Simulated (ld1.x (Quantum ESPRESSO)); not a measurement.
## Logarithmic derivatives: molybdenum, TM

ld1.x (Quantum ESPRESSO) 7.5 input, shortened:

```
&input
   title='Mo', zed=42., rel=1, dft='PZ', iswitch=3,
   config='[Kr] 4d3 5s0 5p0'
 /
 &inputp
   pseudotype=2, tm=.true., lloc=-1, rcloc=1.30,
   nlcc=.true.
 /
3
5S  1  0   0.00   0.00  2.35  2.35  0.0
5P  2  1   0.00   0.00  2.60  2.60  0.0
4D  3  2   3.00   0.00  1.55  1.55  0.0
 &test
   configts(1)='4d3 5s0 5p0'
 /
```

The phase is arctan(r·u′/u) with u = r·R(r), unwrapped; energies in Ry, scanned from -4 to 5 Ry. A pole is an energy at which the radial function vanishes at the test radius. The pseudo phase is shifted by a multiple of π to meet the all-electron one at the reference energy, and phase errors are pseudo minus all-electron; the curves can meet again beyond the range given. Levels narrower than the energy grid can be missing from the lists of poles.

```csv
channel,radius (bohr),reference energy (Ry),"poles, all-electron","poles, pseudo",unbroken range about the reference energy with phases within 0.05 rad,phase error 1 Ry above the reference energy (rad)
s,2.84,-1.98,-0.27,"-0.70, 1.11",below -0.8,-0.034
p,2.84,-1.52,0.82,"0.38, 4.98",below 0.4,-0.026
d,2.84,-2.43,"-2.19, 2.86","-2.19, 2.79",the whole range,-0.001
```

Note: ghost states, extra bound levels that the all-electron valence spectrum of the same l lacks: s at -184.0 eV, p at -79.0 eV. A true bound ghost makes a file unfit for plane-wave use.

Phases in the s channel:

```csv
E (Ry),all-electron,pseudo
-4.00,1.268,1.260
-3.52,1.197,1.188
-3.04,1.058,1.046
-2.56,0.679,0.663
-2.08,-0.474,-0.475
-1.60,-1.197,-1.204
-1.12,-1.418,-1.443
-0.64,-1.520,-1.588
-0.16,-1.584,-1.960
0.32,-1.633,-4.520
0.80,-1.679,-4.671
1.28,-1.730,-4.731
1.76,-1.797,-4.773
2.24,-1.905,-4.813
2.72,-2.139,-4.857
3.20,-2.858,-4.915
3.68,-3.950,-5.007
4.16,-4.337,-5.196
4.64,-4.483,-5.766
```

Time and hardware: the calculation behind this took 2.2 s on one thread (processor not recorded).
